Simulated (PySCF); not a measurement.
Species: C7H9PSi.
Geometry (PBE0-D3(BJ)/def2-SVP, Å), atoms numbered from 1 in this order:
```
atom  x, y, z in Å
C1     0.2152    3.1609   -0.1571
C2     0.1716    2.0135    0.2434
P3     0.1192    0.4146    0.9795
C4     1.3952   -0.5296    0.0922
C5     2.8539   -0.2610    0.2072
C6     0.7824   -1.5555   -0.5545
C7    -0.6687   -1.5189   -0.5206
C8    -1.2262   -0.4661    0.1452
Si9   -3.0456   -0.1221    0.3312
H10    0.2479    4.1709   -0.5241
H11    3.2078   -0.3911    1.2429
H12    3.0871    0.7769   -0.0820
H13    3.4312   -0.9376   -0.4394
H14    1.3317   -2.3482   -1.0718
H15   -1.2666   -2.2974   -1.0063
H16   -3.4744   -0.1941    1.7618
H17   -3.3833    1.2420   -0.1778
H18   -3.7977   -1.1434   -0.4600
```

Mayer bond orders were computed from the PBE0/pcSseg-1 density (PySCF). Geometry: PBE0-D3(BJ)/def2-SVP, one conformer, isolated molecule.

Problem. Rank these bonds by Mayer order, highest first.
A. C2–P3
B. C7–C8
C. C8–P3
D. C4–C5
E. C1–C2
F. C6–C7

Solution. E (2.56), B (1.72), F (1.14), D (1.07), C (0.97), A (0.89).

Problem. Set the orders of all bonds between heavy atoms beside their lengths and the difference of the IAO charges at their ends.

Solution. 
```tsv
bond	Mayer order	length (Å)	q(first) − q(second) (e)
C1–C2	2.562	1.216	+0.069
C7–C8	1.715	1.365	+0.379
C4–C6	1.687	1.359	+0.008
C6–C7	1.144	1.452	-0.052
C4–C5	1.067	1.488	+0.249
C8–P3	0.967	1.811	-1.131
P3–C4	0.955	1.819	+0.796
C2–P3	0.888	1.761	-0.900
C8–Si9	0.861	1.861	-1.099
```

Mayer orders depend on the basis set.

Timing: the PBE0/pcSseg-1 NMR shielding run behind this (18 atoms in its input) took 38 s of wall time on one thread of Arm Neoverse V1, with a peak memory of 0.98 GiB. The host was shared with other jobs, which can slow a run.
